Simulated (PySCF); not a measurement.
Task: Give a PBE0-D3(BJ)/def2-SVP geometry of `C[SiH2][AsH]C`.

Result: 
```xyz
13
C2H9AsSi angstrom
C     -1.9082    0.5819   -0.5866
Si    -0.8553   -0.9257   -0.1814
As     1.2677   -0.6761   -1.2029
C      1.9612    0.6636    0.0830
H     -1.4535    1.4971   -0.1770
H     -2.9186    0.4841   -0.1609
H     -2.0029    0.7034   -1.6765
H     -0.7228   -1.0717    1.3051
H     -1.4937   -2.1687   -0.7190
H      1.8347   -1.8980   -0.4841
H      3.0467    0.7610   -0.0597
H      1.7540    0.3984    1.1285
H      1.4965    1.6345   -0.1407
```

Orientation and origin are arbitrary. Atoms count from 1 in this order. Si2 (SiH2 silicon) is tetrahedral (angles from 108.2° to 111.0°). As3 (arsenic bonded to C, Si and H) is pyramidal (angles 96.1°, 96.0° and 92.6°, sum 284.7°, 0.98 Å off the plane of its three neighbours).

Bonds between heavy atoms (Å): C1–Si2 1.883, Si2–As3 2.369, As3–C4 1.982.

Computed, not measured: PBE0-D3(BJ)/def2-SVP geometry optimisation, gas phase in PySCF.

Point group: C1 (no symmetry element, even within 0.4 Å). Stationary, but not proved a minimum. The numbers are those of one conformer (C1–Si2–As3–C4 75°).

The run took 21 s wall on AMD EPYC 9R45, one thread, shared host, and the process peaked at 0.52 GiB of memory. These figures are those of the optimisation.
